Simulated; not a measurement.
Ideal-gas functions of Cl2H4OSi2, SMILES `[SiH3]O[SiH](Cl)Cl` at 600 K and 1 bar, from a frequency run at PBE0-D4/def2-TZVP.

Molar mass 147.11 g/mol, point group C1 (symmetry number 1), electronic degeneracy 1, moments of inertia 231.382, 363.581, 525.921 u Å². Harmonic wavenumbers (cm⁻¹, unscaled): 19, 34, 70, 180, 253, 320, 501, 590, 634, 725, 730, 810, 837, 954, 955, 973, 1140, 2242, 2246, 2257, 2309.

Use S(trans) = R[1.5 ln M + 2.5 ln T − 1.1517]; rotational temperatures θ = 24.2544 K / I; S(rot) = R[ln(√π/σ · √(T³/θAθBθC)) + 1.5]; for each mode x = 1.438777 ν̃/T, S = R[x/(eˣ − 1) − ln(1 − e⁻ˣ)] and H = RT x/(eˣ − 1); 1 cm⁻¹ = 0.0119627 kJ/mol; R = 8.31446 J/(mol·K).

Question: By hand: the entropy, in J/(mol·K).

Answer: Translation 185.6. Rotation: θ = 0.1048, 0.0667, 0.0461 K, giving 130.4. Vibration, mode by mode: 34.00, 29.16, 23.16, 15.36, 12.60, 10.72, 7.27, 6.09, 5.59, 4.69, 4.65, 3.99, 3.79, 3.04, 3.03, 2.93, 2.14, 0.25, 0.24, 0.24, 0.21, in all 173.1. Electronic 0.0. Sum 489.1 J/(mol·K).

Question: By hand: H − E and G − E in kJ/mol, counted from the electronic energy.

Answer: Zero-point energy ½ × 18779 × 0.0119627 = 112.3; thermal vibration 44.3; translation, rotation and pV give 4 RT = 20.0. H − E = 176.6 kJ/mol, and G − E = 176.6 − 600 × 489.1/1000 = -116.9 kJ/mol.

Vibration gives 35 % of the entropy, 86.3 J/(mol·K) of it from the modes under 150 cm⁻¹: soft modes count most, and the harmonic formula is weakest for them. The sum counts one conformer and one mirror image; others add a mixing term.

Wall-clock times of runs on this molecule (9 atoms): PBE0-D4/def2-TZVP relaxation, 23 s; PBE0-D4/def2-TZVP vibrational analysis, 99 s. They ran on 4 threads (processor not recorded). The program was a development build.
